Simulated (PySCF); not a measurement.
Isomers of [C7H12F]+.

All values: PBE0/pcSseg-1 (PySCF) at GFN2-xTB geometries, gas phase, one conformer each.

Question: Rank by HOMO energy, highest first.
A. `[CH3:1]/[CH:2]=[CH:3]/[C+:4]([CH3:5])[C@H:6]([CH3:7])[F:8]` (charge +1) with C2–C3–C4–C5 177°, C3–C4–C6–C7 97°
B. `[CH3:1][CH+:2]/[C:3]([CH2:4][CH3:5])=[C:6](\[CH3:7])[F:8]` (charge +1) with C1–C2–C3–C4 0°, C2–C3–C4–C5 88°
C. `[F:1][CH2:2][C+:3]1[CH2:4][CH2:5][CH2:6][CH2:7][CH2:8]1` (charge +1) with F1–C2–C3–C4 4°, C2–C3–C4–C5 173°, C3–C4–C5–C6 -48°, C4–C5–C6–C7 63°, C5–C6–C7–C8 -23°
D. `[CH3:1][C+:2]([CH2:3][CH2:4][F:5])[CH:6]1[CH2:7][CH2:8]1` (charge +1) with C1–C2–C3–C4 69°, C2–C3–C4–F5 63°, C1–C2–C6–C7 149°

Answer: B (-13.12 eV), A (-13.44 eV), C (-13.67 eV), D (-13.88 eV).

Question: Rank by the highest Hirshfeld charge on any atom, highest value first.
A. `[CH2:1]=[CH:2][C+:3]([CH2:4][F:5])[CH2:6][CH2:7][CH3:8]` (charge +1) with C1–C2–C3–C4 176°, C2–C3–C4–F5 -177°, C2–C3–C6–C7 96°, C3–C6–C7–C8 -177°
B. `[F:1][CH2:2][C+:3]1[CH2:4][CH2:5][CH2:6][CH2:7][CH2:8]1` (charge +1) with F1–C2–C3–C4 4°, C2–C3–C4–C5 173°, C3–C4–C5–C6 -48°, C4–C5–C6–C7 63°, C5–C6–C7–C8 -23°
C. `[CH3:1]/[CH:2]=[CH:3]/[C+:4]([CH3:5])[C@H:6]([CH3:7])[F:8]` (charge +1) with C2–C3–C4–C5 177°, C3–C4–C6–C7 97°
D. `[CH3:1][C+:2]([CH2:3][CH2:4][F:5])[CH:6]1[CH2:7][CH2:8]1` (charge +1) with C1–C2–C3–C4 69°, C2–C3–C4–F5 63°, C1–C2–C6–C7 149°
E. `[CH3:1][CH+:2]/[C:3]([CH2:4][CH3:5])=[C:6](\[CH3:7])[F:8]` (charge +1) with C1–C2–C3–C4 0°, C2–C3–C4–C5 88°

Answer: E (+0.252 e), B (+0.214 e), D (+0.188 e), A (+0.176 e), C (+0.155 e).

Question: Rank by the lowest IAO charge on any atom, lowest value first.
A. `[CH2:1]=[CH:2][C+:3]([CH2:4][F:5])[CH2:6][CH2:7][CH3:8]` (charge +1) with C1–C2–C3–C4 176°, C2–C3–C4–F5 -177°, C2–C3–C6–C7 96°, C3–C6–C7–C8 -177°
B. `[CH3:1][CH+:2]/[C:3]([CH2:4][CH3:5])=[C:6](\[CH3:7])[F:8]` (charge +1) with C1–C2–C3–C4 0°, C2–C3–C4–C5 88°
C. `[F:1][CH2:2][C+:3]1[CH2:4][CH2:5][CH2:6][CH2:7][CH2:8]1` (charge +1) with F1–C2–C3–C4 4°, C2–C3–C4–C5 173°, C3–C4–C5–C6 -48°, C4–C5–C6–C7 63°, C5–C6–C7–C8 -23°
D. `[CH3:1]/[CH:2]=[CH:3]/[C+:4]([CH3:5])[C@H:6]([CH3:7])[F:8]` (charge +1) with C2–C3–C4–C5 177°, C3–C4–C6–C7 97°

Answer: B (-0.461 e), D (-0.437 e), A (-0.415 e), C (-0.291 e).

All values together:

```tsv
SMILES	HOMO (eV)	LUMO (eV)	lowest IAO charge (e)	highest IAO charge (e)	lowest Hirshfeld charge (e)	highest Hirshfeld charge (e)
FC[C+]1CCCCC1	-13.67	-8.48	-0.291 (C)	+0.311 (C)	-0.061 (F)	+0.214 (C)
C/C=C/[C+](C)[C@H](C)F	-13.44	-8.33	-0.437 (C)	+0.225 (C)	-0.098 (C)	+0.155 (C)
C=C[C+](CF)CCC	-13.69	-8.78	-0.415 (C)	+0.254 (C)	-0.094 (C)	+0.176 (C)
C[C+](CCF)C1CC1	-13.88	-7.80	-0.444 (C)	+0.290 (C)	-0.084 (F)	+0.188 (C)
C[CH+]/C(CC)=C(\C)F	-13.12	-8.34	-0.461 (C)	+0.495 (C)	-0.107 (C)	+0.252 (C)
```

Conformers: `[F:1][CH2:2][C+:3]1[CH2:4][CH2:5][CH2:6][CH2:7][CH2:8]1` (charge +1) with F1–C2–C3–C4 4°, C2–C3–C4–C5 173°, C3–C4–C5–C6 -48°, C4–C5–C6–C7 63°, C5–C6–C7–C8 -23°; `[CH3:1]/[CH:2]=[CH:3]/[C+:4]([CH3:5])[C@H:6]([CH3:7])[F:8]` (charge +1) with C2–C3–C4–C5 177°, C3–C4–C6–C7 97°; `[CH2:1]=[CH:2][C+:3]([CH2:4][F:5])[CH2:6][CH2:7][CH3:8]` (charge +1) with C1–C2–C3–C4 176°, C2–C3–C4–F5 -177°, C2–C3–C6–C7 96°, C3–C6–C7–C8 -177°; `[CH3:1][C+:2]([CH2:3][CH2:4][F:5])[CH:6]1[CH2:7][CH2:8]1` (charge +1) with C1–C2–C3–C4 69°, C2–C3–C4–F5 63°, C1–C2–C6–C7 149°; `[CH3:1][CH+:2]/[C:3]([CH2:4][CH3:5])=[C:6](\[CH3:7])[F:8]` (charge +1) with C1–C2–C3–C4 0°, C2–C3–C4–C5 88°.

Time and hardware: 5 timed runs behind this (PBE0/pcSseg-1 NMR shielding; inputs of 20 atoms) needed 30 to 91 s of wall time each (median 45 s), on one thread of various Arm Neoverse and Intel Xeon processors (where recorded). Some hosts were shared with other jobs.
